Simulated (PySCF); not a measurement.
A GIAO shielding run with PySCF (density fitting, scalar relativity only through the core potential, gas phase) on OsCp(CO)2(GeH3), C$_{7}$H$_{8}$GeO$_{2}$Os:

```
$ OMP_NUM_THREADS=1 python probes_run.py task.json out

{"job": {"kind": "nmr", "xc": "PBE", "basis": {"default": "pcSseg-1", "Ge": "pcSseg-2", "Os": "def2-TZVP"}, "pop": false}, "charge": 0, "multiplicity": 1}
Os     0.180586     0.367446    -0.392652
C     -0.989386     0.494939     1.568108
C      0.036471     1.497436     1.587852
C      1.295466     0.841336     1.546021
C      1.058350    -0.573158     1.500594
C     -0.350849    -0.777973     1.521399
H     -2.062613     0.670110     1.610132
H     -0.123945     2.572927     1.640392
H      2.270297     1.325592     1.562220
H      1.817179    -1.353054     1.481558
H     -0.855089    -1.743392     1.507111
C      1.583723     0.253952    -1.631067
O      2.476046     0.181539    -2.354180
C     -0.760023     1.501669    -1.550670
O     -1.355741     2.218921    -2.225286
Ge    -0.879604    -1.526915    -1.625602
H     -2.360445    -1.703852    -1.200862
H     -0.171297    -2.866439    -1.295367
H     -0.871883    -1.387655    -3.165112
```

Hardware: 1 thread of an Arm Neoverse V1, shared host. The job also computes ring-centre shieldings.

(1) How large is the calculation?

(2) How long does it take, and how much memory does it need?

(3) And these other runs on the same molecule and hardware: GIAO shielding at B3LYP/pcSseg-1 (pcSseg-2 on Ge, def2-TZVP on Os); GIAO shielding at PBE0/pcSseg-1 (pcSseg-2 on Ge, def2-TZVP on Os)?

## Answers

(1) 114 electrons, 296 basis functions and 1527 auxiliary functions.

(2) 2.2 min of wall time, with 17 SCF cycles; peak memory 1.3 GiB. Times on a shared host scatter by some tens of per cent.

(3) B3LYP/pcSseg-1 (pcSseg-2 on Ge, def2-TZVP on Os): 296 functions, 96 s; PBE0/pcSseg-1 (pcSseg-2 on Ge, def2-TZVP on Os): 296 functions, 2 min.
